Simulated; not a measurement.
Coupled-cluster diagnostics for Au(CO)(CN) (AuC2NO).

Geometry of the singlet (PBE-D4/def2-SVP):

```xyz
5

Au    0.018   -0.014   -0.009
C     1.436   -1.152   -0.685
O     2.273   -1.823   -1.084
C    -1.433    1.150    0.684
N    -2.294    1.840    1.094
```

In the def2 sets Au takes a core potential; there is no spin–orbit coupling. Correlated methods freeze 4 core orbitals; core or outer-core shells of Au are correlated, in sets that lack core-valence functions.

Task: Estimate the CCSD(T) correlation energy, the shares of MP2 and (T), T1 and the reference's ⟨S²⟩ for: charge 0, singlet, own geometry in def2-TZVPP; and the rough time on 4 threads of AMD EPYC 7B13 on a shared host.

Result: 
```
                          state       basis  correlation (eV)  MP2 share (%)  (T) share (%)     T1  ⟨S²⟩ (pure)  wall time
charge 0, singlet, own geometry  def2-TZVPP           -36.808           99.8            4.7  0.017  0.00 (0.00)       58 s
```
Customary marks for T1 are 0.02 (closed shells), 0.045 (open shells) and about 0.05 (3d metals). T1 stays under 0.02 throughout.
